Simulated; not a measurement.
Reactions of `[OH][SbH][SiH3]`.

Gas-phase electronic energies from the program, PBE0-D4/def2-TZVP geometries. CCSD(T)/CBS adds triple-zeta CCSD(T) − MP2 to the extrapolated MP2 energy (def2 sets, frozen cores). This one scheme is used for every species. DFT in def2-TZVPP. def2 core potentials past Kr. For Br, Hf, Sb, Te outer-core shells are correlated without core-valence functions, which leaves a few kJ/mol of doubt a bond. Scalar relativity is left out up to krypton. Each species was taken in one conformer, which may not be the lowest.

| reaction | r2SCAN-D4 (kJ/mol) | PBE0-D4 (kJ/mol) |
| --- | --- | --- |
| `[OH][SbH][SiH3]` + `OC(O)F` → `[OH][SbH][OH]` + `OC(F)[SiH3]` | 11 | 22 |
| `[OH][SbH][SiH3]` + `[OH][Hf]([Cl])([Cl])[Cl]` → `[SiH3][O][Hf]([Cl])([Cl])[Cl]` + `[OH][SbH2]` | -77 | -67 |
| `[OH][SbH][SiH3]` + H₂O → `[OH][SbH][OH]` + SiH₄ | -3 | 11 |
| `[OH][SbH][SiH3]` + `CO[SiH](O)Br` → `CO[SiH](Br)O[SiH3]` + `[OH][SbH2]` | -69 | -60 |
| `[OH][SbH][SiH3]` + H–F → `[F][SbH][SiH3]` + H₂O | -36 | -33 |
| `[OH][SbH][SiH3]` + NH₃ → `[NH2][SbH][SiH3]` + H₂O | 21 | 15 |
| `[OH][SbH][SiH3]` + `[CH3][AlH][TeH]` → `[CH3][AlH][Te][SiH3]` + `[OH][SbH2]` | -32 | -32 |
| `[OH][SbH][SiH3]` + `CCOC(O)F` → `CC[O][SbH][SiH3]` + `OC(O)F` | 6 | 5 |
| `[OH][SbH][SiH3]` + HBr → `[OH][SbH][Br]` + SiH₄ | -76 | -69 |
| `[OH][SbH][SiH3]` + ethanol → `CC[O][SbH][SiH3]` + H₂O | -2 | -3 |

(1) Give the CCSD(T)/CBS values in the same order. (Best estimate.)

Largest T1 diagnostic: 0.015, for `[OH][SbH][OH]`.

Results:

(1) Computed: 3, -80, 1, -73, -30, 16, -33, 4, -74, -9 kJ/mol.

Wall times of runs on species here (2 to 14 atoms): PBE0-D4/def2-TZVPP single point (22 runs), 0.15 to 7 s each on 2 to 4 threads, plus one NVIDIA H100 GPU for 4 of the runs; PBE0-D4/def2-TZVP vibrational analysis (17 runs), 0.8 s to 4.4 min each on 2 to 4 threads, plus one NVIDIA H100 GPU for one of the runs. They ran on various AMD EPYC, Arm Neoverse and Intel Xeon processors (where recorded). Some hosts and some GPUs were shared, so the times are rough. The program was a development build.
